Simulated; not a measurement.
The numbers below are computed, except where a source is named.
Initial-state core-level shifts of the radium ion Ra+ when its valence configuration changes from [Rn] 7s1. Code: a radial shooting solver on a logarithmic mesh with Libxc functionals. Model: Dirac Kohn-Sham, PBE, spin-unpolarised, spherical densities, point nucleus; open shells fill j = l - 1/2 first. Shifts are changes of the shell-averaged eigenvalues in eV (positive: less bound).

[
 {"valence": "6d1", "3p": "+1.137", "5s": "+1.129", "5p": "+1.129", "6s": "+1.128"},
 {"valence": "7s0.5 7p0.5", "3p": "-0.507", "5s": "-0.505", "5p": "-0.503", "6s": "-0.493"},
 {"valence": "7p1", "3p": "-1.010", "5s": "-1.006", "5p": "-1.003", "6s": "-0.982"},
 {"valence": "5f0.5 7p0.5", "3p": "+0.362", "5s": "+0.384", "5p": "+0.378", "6s": "+0.137"},
 {"valence": "6d0.5 7p0.5", "3p": "+0.088", "5s": "+0.084", "5p": "+0.086", "6s": "+0.091"},
 {"valence": "5f1", "3p": "+0.843", "5s": "+0.882", "5p": "+0.872", "6s": "+0.509"},
 {"valence": "6d0.5 7s0.5", "3p": "+0.589", "5s": "+0.584", "5p": "+0.584", "6s": "+0.581"},
 {"valence": "5f0.5 7s0.5", "3p": "+0.687", "5s": "+0.706", "5p": "+0.700", "6s": "+0.477"}
]

Time and hardware: 9 timed runs behind this needed 0.18 to 0.25 s of wall time each (median 0.21 s), on one thread (processor not recorded).
